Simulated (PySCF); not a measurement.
Job file and geometry (Å, from GFN2-xTB) of an NMR shielding run on `InChI=1S/C8H14Ge/c1-3-9-6-4-5-8(2)7-9/h1,8-9H,4-7H2,2H3/t8-,9-/m1/s1`, PySCF 2.14.0, density-fitted response routines, GIAO PBE0/pcSseg-1 NMR shielding, non-relativistic, gas phase; density fitting, a coarse starting grid and PySCF grid level 2 are the driver's defaults:

```
{"job": {"kind": "nmr", "xc": "PBE0", "basis": "pcSseg-1"}, "charge": 0, "multiplicity": 1}
C      2.981835     0.096810     2.332994
C      2.501562    -0.207359     1.272952
Ge     1.680941    -0.654809    -0.389426
C      1.253766     0.999886    -1.385798
C      0.059871     1.674695    -0.716733
C     -1.173342     0.774032    -0.638664
C     -1.066573    -0.354977     0.392845
C     -2.446076    -0.959349     0.652598
C     -0.098222    -1.449354    -0.055174
H      3.412311     0.356088     3.258687
H      2.643262    -1.579171    -1.107550
H      1.001920     0.746608    -2.417393
H      2.098877     1.688217    -1.419516
H     -0.200531     2.580304    -1.273700
H      0.339300     1.982249     0.295340
H     -2.032541     1.396649    -0.374885
H     -1.369408     0.343185    -1.624421
H     -0.696076     0.073992     1.332774
H     -2.856105    -1.373536    -0.267050
H     -3.135261    -0.204556     1.026273
H     -2.381692    -1.758563     1.388168
H     -0.053445    -2.234527     0.701245
H     -0.469126    -1.909528    -0.973487
```

**Question.** What does the program print?

**Answer.** 
```
coarse grid: 83464 points
cycle   1  E = -2389.2017222913  dE =  2.684e-01  |g| = 1.011e+00  |ddm| = 4.458e+00
cycle   2  E = -2389.1542396620  dE =  4.748e-02  |g| = 1.088e+00  |ddm| = 1.431e+00
cycle   3  E = -2389.3221792445  dE = -1.679e-01  |g| = 1.064e-01  |ddm| = 8.592e-01
cycle   4  E = -2389.3235544740  dE = -1.375e-03  |g| = 6.645e-02  |ddm| = 1.288e-01
cycle   5  E = -2389.3245421926  dE = -9.877e-04  |g| = 2.038e-02  |ddm| = 5.965e-02
cycle   6  E = -2389.3246448840  dE = -1.027e-04  |g| = 4.730e-03  |ddm| = 1.793e-02
cycle   7  E = -2389.3246502174  dE = -5.333e-06  |g| = 9.108e-04  |ddm| = 4.684e-03
final grid: 177912 points
cycle   8  E = -2389.3246558417  dE = -2.095e-07  |g| = 1.037e-03  |ddm| = 4.725e-03
cycle   9  E = -2389.3246557076  dE =  1.341e-07  |g| = 1.293e-03  |ddm| = 2.129e-03
cycle  10  E = -2389.3246560782  dE = -3.706e-07  |g| = 1.011e-04  |ddm| = 1.209e-03
cycle  11  E = -2389.3246560808  dE = -2.596e-09  |g| = 2.024e-05  |ddm| = 1.188e-04
cycle  12  E = -2389.3246560809  dE = -7.731e-11  |g| = 5.092e-06  |ddm| = 1.892e-05
converged SCF energy = -2389.3246560809

GIAO shielding tensors (ppm)
atom      isotropic    diamagn.    paramagn.     s11        s22        s33       span
  0 C       84.163     261.267    -177.103     -3.662      0.796    255.355    259.017
  1 C       96.783     267.315    -170.532     -5.752      3.679    292.422    298.174
  2 Ge    1464.526    2753.090   -1288.564   1404.807   1475.554   1513.218    108.411
  3 C      169.676     249.462     -79.787    159.946    173.249    175.833     15.887
  4 C      158.053     246.741     -88.688    151.017    155.143    167.998     16.981
  5 C      145.070     248.732    -103.662    136.656    141.355    157.198     20.541
  6 C      151.609     246.375     -94.766    139.891    156.237    158.699     18.808
  7 C      156.487     245.825     -89.338    131.749    149.791    187.923     56.174
  8 C      161.006     250.709     -89.703    150.426    154.996    177.596     27.170
  9 H       29.953      33.912      -3.959     24.364     24.479     41.016     16.653
 10 H       27.161      26.916       0.245     19.799     21.954     39.729     19.929
 11 H       30.921      30.444       0.477     26.643     28.180     37.940     11.297
 12 H       30.419      29.077       1.341     25.500     27.563     38.194     12.693
 13 H       29.544      29.755      -0.211     23.183     27.969     37.481     14.297
 14 H       29.940      31.942      -2.002     26.883     28.516     34.419      7.536
 15 H       30.008      32.458      -2.450     24.146     30.010     35.869     11.723
 16 H       30.957      32.692      -1.735     27.542     30.109     35.222      7.680
 17 H       30.015      33.826      -3.811     25.647     31.064     33.335      7.688
 18 H       30.836      29.791       1.045     27.399     28.749     36.361      8.962
 19 H       30.467      29.532       0.935     25.824     27.799     37.776     11.952
 20 H       30.614      29.417       1.197     26.087     28.363     37.392     11.305
 21 H       30.489      31.604      -1.115     25.222     29.390     36.855     11.634
 22 H       31.188      32.209      -1.021     27.181     29.745     36.638      9.457
```

Relativistic effects, spin–orbit coupling among them, are left out; they matter for Ge and for the light atoms bonded to it.

Size and cost of the density-fitted run: 247 basis functions, 81 s wall time on 1 thread of an Arm Neoverse V1, shared host.
